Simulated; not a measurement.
Q: All-electron atom: the rutherfordium ion Rf9+ in [Rn] 5f9. Calculated with a radial shooting solver on a logarithmic mesh with Libxc functionals: Dirac Kohn-Sham, PBEsol, spin-unpolarised, spherical densities, point nucleus; open shells are shared between the two j in proportion to 2j + 1. Some entries of the table are withheld. Estimate them.

| orbital | occ. | eigenvalue (hartree) | r(max) (bohr) |
|---|---|---|---|
| 1s1/2 | 2 | -5802.382 | 0.006310 |
| 2s1/2 | 2 | (1) | 0.03964 |
| 2p1/2 | 2 | -1105.441 | 0.02710 |
| 2p3/2 | 4 | -840.6207 | 0.03778 |
| 3s1/2 | 2 | -303.6063 | 0.1131 |
| 3p1/2 | 2 | -286.7775 | (2) |
| 3p3/2 | 4 | -223.8158 | (3) |
| 3d3/2 | 4 | -198.9503 | 0.09489 |
| 3d5/2 | 6 | -187.2923 | 0.1002 |
| 4s1/2 | 2 | -86.90495 | 0.2505 |
| 4p1/2 | 2 | -79.10962 | 0.2456 |
| 4p3/2 | 4 | -61.69938 | 0.2846 |
| 4d3/2 | 4 | (4) | 0.2708 |
| 4d5/2 | 6 | (5) | 0.2813 |
| 4f5/2 | 6 | -31.35336 | 0.2327 |
| 4f7/2 | 8 | -30.49889 | 0.2372 |
| 5s1/2 | 2 | -24.90467 | 0.5048 |
| 5p1/2 | 2 | -21.61572 | 0.5134 |
| 5p3/2 | 4 | -16.87788 | 0.5886 |
| 5d3/2 | 4 | -12.15829 | 0.6159 |
| 5d5/2 | 6 | -11.45084 | 0.6381 |
| 6s1/2 | 2 | -7.83322 | 1.012 |
| 6p1/2 | 2 | -6.68789 | 1.070 |
| 5f5/2 | 3.85714 | (6) | 0.7112 |
| 5f7/2 | 5.14286 | (7) | 0.7240 |
| 6p3/2 | 4 | -5.62994 | 1.233 |

A: 
(1) 2s1/2 eigenvalue (hartree): -1142.965
(2) 3p1/2 r(max) (bohr): 0.1038
(3) 3p3/2 r(max) (bohr): 0.1247
(4) 4d3/2 eigenvalue (hartree): -49.89758
(5) 4d5/2 eigenvalue (hartree): -46.89444
(6) 5f5/2 eigenvalue (hartree): -6.00845
(7) 5f7/2 eigenvalue (hartree): -5.87225

Time and hardware: the run behind this took 0.19 s (wall time) on one thread (processor not recorded).
